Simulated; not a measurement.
Reactions of `C#CC1(C#C)CC1`.

Gas-phase electronic energies from the program, PBE0-D4/def2-TZVP geometries. CCSD(T)/CBS is the MP2 limit (def2-TZVPP, def2-QZVPP) plus CCSD(T) − MP2 in def2-TZVPP, frozen cores. This one scheme is used for every species. Functionals use def2-TZVPP. B3LYP here is the variant with VWN-RPA as its local correlation; programs differ in this. For Ge outer-core shells are correlated without core-valence functions, which leaves a few kJ/mol of doubt a bond. Scalar relativity is left out up to krypton. One conformer a species, not always the lowest.

| reaction | CCSD(T)/CBS(def2) (kcal/mol) |
| --- | --- |
| `C#CC1(C#C)CC1` + `[OH][GeH2][SiH3]` → `C#C[O][GeH2][SiH3]` + `C#CC1CC1` | ? |
| `C#CC1(C#C)CC1` + `C[SiH2]SS` → `C#CSS[SiH2]C` + `C#CC1CC1` | 3.0 |
| `C#CC1(C#C)CC1` + H₂S → `C#CS` + `C#CC1CC1` | 5.4 |
| `C#CC1(C#C)CC1` + `CCl` → `C#CCCl` + `C#CC1CC1` | 2.4 |

Fill in the missing values. (Best estimate.)

The program gave: `C#CC1(C#C)CC1` + `[OH][GeH2][SiH3]` → `C#C[O][GeH2][SiH3]` + `C#CC1CC1`: +13.1 kcal/mol.

Largest T1 diagnostic: 0.013, for `C#CS`.

Wall-clock times of runs on species here: PBE0-D4/def2-TZVP vibrational analysis (9 runs), 2.9 s to 5 min each. They ran on 2 to 4 threads of various Arm Neoverse and Intel Xeon processors (where recorded). Some shared hosts; development build.
